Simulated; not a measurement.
Problem. All-electron atom: Bk+ in [Rn] 5f9 7s1. All-electron calculation, Dirac Kohn-Sham, BLYP, spin-unpolarised, spherical densities, finite nucleus; open shells fill j = l - 1/2 first; Fermi nuclear charge, rms radius 5.82 fm (estimated from 0.836 A^(1/3) + 0.57 fm). Program: a radial shooting solver on a logarithmic mesh with Libxc functionals. Some entries of the table are withheld. Estimate them.

orbital  occ.  eigenvalue (eV)  <r> (bohr)  r(max) (bohr)
1s1/2       2        -131714.9     0.01260       0.007361
2s1/2       2              (1)     0.05203        0.04471
2p1/2       2        -24293.57         (2)        0.03137
2p3/2       4        -19296.31         (3)        0.04098
3s1/2       2        -6448.873      0.1358         0.1266
3p1/2       2        -6067.744      0.1271         0.1167
3p3/2       4        -4900.416      0.1467         0.1356
3d3/2       4        -4295.271      0.1260         0.1038
3d5/2       6        -4065.860      0.1317         0.1088
4s1/2       2        -1696.034      0.2937         0.2809
4p1/2       2        -1519.920      0.2909         0.2762
4p3/2       4        -1207.504      0.3288         0.3123
4d3/2       4        -927.3191      0.3234         0.2992
4d5/2       6        -870.9685      0.3344         0.3094
4f5/2       6        -501.8699      0.3190         0.2598
4f7/2       8        -486.5396      0.3243         0.2642
5s1/2       2        -388.6473      0.6020         0.5755
5p1/2       2        -317.2364      0.6219         0.5886
5p3/2       4        -238.6005      0.7023         0.6616
5d3/2       4        -133.7064      0.7745         0.7052
5d5/2       6        -122.0134      0.8025         0.7285
6s1/2       2         -60.1775       1.334          1.215
6p1/2       2         -39.3126       1.493            (4)
6p3/2       4         -27.2403       1.767            (5)
5f5/2       6         -10.3594       1.226         0.8909
7s1/2       1          -9.2821       3.630          3.164
5f7/2       3          -8.9131       1.278         0.9100
6d3/2       0              (6)       2.959            (7)
6d5/2       0              (8)       3.156            (9)
7p1/2       0          -5.9221        (10)          3.898
7p3/2       0          -4.8956        (11)          4.569

Solution. 
(1) 2s1/2 eigenvalue (eV): -25112.12
(2) 2p1/2 <r> (bohr): 0.04176
(3) 2p3/2 <r> (bohr): 0.05270
(4) 6p1/2 r(max) (bohr): 1.321
(5) 6p3/2 r(max) (bohr): 1.535
(6) 6d3/2 eigenvalue (eV): -6.8806
(7) 6d3/2 r(max) (bohr): 2.230
(8) 6d5/2 eigenvalue (eV): -6.3154
(9) 6d5/2 r(max) (bohr): 2.381
(10) 7p1/2 <r> (bohr): 4.518
(11) 7p3/2 <r> (bohr): 5.219

Timing: the calculation behind this took 0.21 s (wall time) on one thread of Arm Neoverse V2. The host was shared with other jobs, which can slow a run.
